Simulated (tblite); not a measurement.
Compound: C5H6F4OS.
SMILES with atom numbers: `[CH3:1][C@@H:2]([F:3])[O:4][C:5](=[S:6])[CH2:7][C:8]([F:9])([F:10])[F:11]` (hydrogens: H12, H13, H14 on C1; H15 on C2; H16, H17 on C7)

Computed with GFN2-xTB (tblite), gas phase: L-BFGS steps from a force-field or distance-geometry start until the largest atomic force falls under 0.01 eV/Å.

Step 25: E = -1088.9068 eV
```
atom  x, y, z in Å  |  force x, y, z in eV/Å
C1      2.7261    0.3532    0.0882   -0.006  -0.003  -0.023
C2      1.6034   -0.6285    0.3510    0.003   0.012   0.010
F3      1.4038   -0.7655    1.6986    0.057   0.004   0.024
O4      0.4151   -0.1205   -0.1995    0.005  -0.008   0.021
C5     -0.6542   -0.9146   -0.3092   -0.042   0.038  -0.004
S6     -0.6760   -2.5147   -0.0583   -0.040   0.061  -0.012
C7     -1.8788   -0.1474   -0.7536    0.022  -0.007  -0.001
C8     -2.2289    1.0006    0.1930    0.045  -0.046  -0.052
F9     -2.3240    0.6144    1.4671   -0.023  -0.015  -0.033
F10    -3.4139    1.5366   -0.1436    0.036  -0.024   0.035
F11    -1.3386    1.9968    0.1510    0.008  -0.012   0.000
H12     2.8911    0.4445   -0.9801   -0.030  -0.005  -0.035
H13     3.6360   -0.0034    0.5618   -0.024   0.001   0.042
H14     2.4568    1.3243    0.4953   -0.001  -0.014   0.012
H15     1.8132   -1.6420   -0.0305   -0.046   0.034  -0.021
H16    -2.7349   -0.8232   -0.8038    0.038   0.021   0.006
H17    -1.7034    0.3015   -1.7372   -0.001  -0.037   0.029
```

Step 26: E = -1088.9077 eV
```
atom  x, y, z in Å  |  force x, y, z in eV/Å
C1      2.7251    0.3549    0.0868   -0.022  -0.026  -0.013
C2      1.6048   -0.6295    0.3536   -0.028   0.010   0.001
F3      1.4089   -0.7692    1.7011    0.062   0.013   0.033
O4      0.4137   -0.1223   -0.1927    0.011   0.028   0.006
C5     -0.6561   -0.9144   -0.3089    0.001   0.022   0.023
S6     -0.6808   -2.5144   -0.0607   -0.033   0.033  -0.009
C7     -1.8782   -0.1460   -0.7539    0.042  -0.030  -0.012
C8     -2.2274    1.0001    0.1927    0.031  -0.025  -0.042
F9     -2.3234    0.6139    1.4665   -0.020  -0.019  -0.025
F10    -3.4113    1.5362   -0.1445   -0.006  -0.012   0.031
F11    -1.3389    1.9976    0.1513    0.031  -0.012   0.001
H12     2.8868    0.4429   -0.9827   -0.024  -0.001  -0.014
H13     3.6356   -0.0003    0.5609   -0.028   0.012   0.029
H14     2.4540    1.3264    0.4929    0.005  -0.027   0.003
H15     1.8123   -1.6425   -0.0294   -0.032   0.028  -0.029
H16    -2.7322   -0.8239   -0.8063    0.018   0.031   0.005
H17    -1.6998    0.3024   -1.7366   -0.008  -0.025   0.012
```

Question: Estimate the geometry and energy of step 27. (The exact step hangs on the optimiser's Hessian estimate; all steps are aligned on step 26, rigid shifts and turns removed.)

Answer: E = -1088.9084 eV, largest force 0.068 eV/Å
```
atom  x, y, z in Å  |  force x, y, z in eV/Å
C1      2.7233    0.3558    0.0851   -0.027  -0.034  -0.003
C2      1.6055   -0.6305    0.3562   -0.039   0.008  -0.003
F3      1.4151   -0.7722    1.7042    0.058   0.018   0.030
O4      0.4127   -0.1236   -0.1864    0.009   0.053   0.004
C5     -0.6574   -0.9142   -0.3077    0.039   0.006   0.038
S6     -0.6853   -2.5142   -0.0638   -0.022   0.002  -0.002
C7     -1.8766   -0.1453   -0.7542    0.040  -0.029  -0.018
C8     -2.2256    0.9995    0.1918    0.009   0.005  -0.016
F9     -2.3233    0.6138    1.4656   -0.010  -0.029  -0.016
F10    -3.4093    1.5352   -0.1450   -0.033  -0.002   0.018
F11    -1.3389    1.9985    0.1517    0.046  -0.014  -0.002
H12     2.8818    0.4415   -0.9855   -0.017   0.000   0.005
H13     3.6346    0.0034    0.5603   -0.028   0.016   0.013
H14     2.4503    1.3274    0.4904    0.007  -0.032  -0.005
H15     1.8108   -1.6429   -0.0287   -0.021   0.018  -0.032
H16    -2.7297   -0.8231   -0.8087   -0.003   0.027   0.004
H17    -1.6952    0.3030   -1.7354   -0.009  -0.012  -0.016
```

The energy changes by -0.0007 eV. The first-order estimate −F·Δx gives -0.0010 eV and the mean of the old and new forces, exact on a quadratic surface, -0.0007 eV. The step makes an angle of 69° with the force vector and moves no atom by more than 0.008 Å.

The cost below is that of the whole relaxation. Hardware: Intel Xeon Platinum 8488C, 2 threads, shared host with 192 logical CPUs at a one-minute load of 59. Cost: 0.51 s wall, 1.0 s CPU.
